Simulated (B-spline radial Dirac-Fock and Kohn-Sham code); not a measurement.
**Electron momentum distribution of Po⁴⁺: Compton profiles**

System: the Po⁴⁺ ion, configuration [Xe] 4f14 5d9 6s2 6p1 (not the ground configuration).

These are calculated numbers from an atomic code on a B-spline grid; the model is the impulse approximation on Dirac-Fock orbitals of the configuration average with a finite nucleus. pz is in atomic units of momentum; subshell profiles are per electron, for a selection of subshells; open shells are spread over both j values by their weights.

```csv
pz,J total,J 4s1/2,J 4p1/2,J 5s1/2,J 6p3/2
0,8.676,0.135,0.0848,0.300,0.526
0.1,8.638,0.135,0.0848,0.299,0.526
0.14,8.602,0.135,0.0848,0.297,0.525
0.19,8.542,0.134,0.0848,0.295,0.524
0.25,8.449,0.134,0.0848,0.291,0.520
0.34,8.272,0.133,0.0848,0.284,0.507
0.47,7.961,0.132,0.0848,0.270,0.469
0.64,7.517,0.130,0.0848,0.248,0.383
0.87,6.966,0.125,0.0847,0.211,0.237
1.2,6.364,0.117,0.0844,0.155,0.0839
1.6,5.733,0.105,0.0835,0.0958,0.0295
2.2,4.681,0.0845,0.0807,0.0440,0.0254
3,3.549,0.0576,0.0733,0.0277,0.0114
4.1,2.783,0.0304,0.0571,0.0254,0.00243
5.5,2.208,0.0158,0.0338,0.0123,0.00191
7.5,1.503,0.0136,0.0123,0.00341,0.000834
10,0.9445,0.0105,0.00578,0.00291,0.000203
14,0.5288,0.00291,0.00500,0.000944,0.000158
19,0.2929,0.00132,0.00192,0.000285,5.00e-05
26,0.1461,0.000959,0.000393,0.000219,1.20e-05
35,0.06954,0.000248,0.000317,5.83e-05,1.06e-05
```

J(0) = 8.676. The 6s1/2 subshell gives the largest part, 16 %.

Mean momentum ⟨p⟩ by subshell (a.u.): 1s1/2 94.3, 2s1/2 33.6, 2p1/2 44.0, 2p3/2 37.2, 3s1/2 16.9, 3p1/2 20.1, 3p3/2 18.1, 3d3/2 21.7, 3d5/2 21.0, 4s1/2 8.86, 4p1/2 9.96, 4p3/2 9.10, 4d3/2 10.1, 4d5/2 9.86, 4f5/2 10.5, 4f7/2 10.4, 5s1/2 4.05, 5p1/2 4.31, 5p3/2 3.91, 5d3/2 3.81, 5d5/2 3.68, 6s1/2 1.66, 6p1/2 1.68, 6p3/2 1.55.
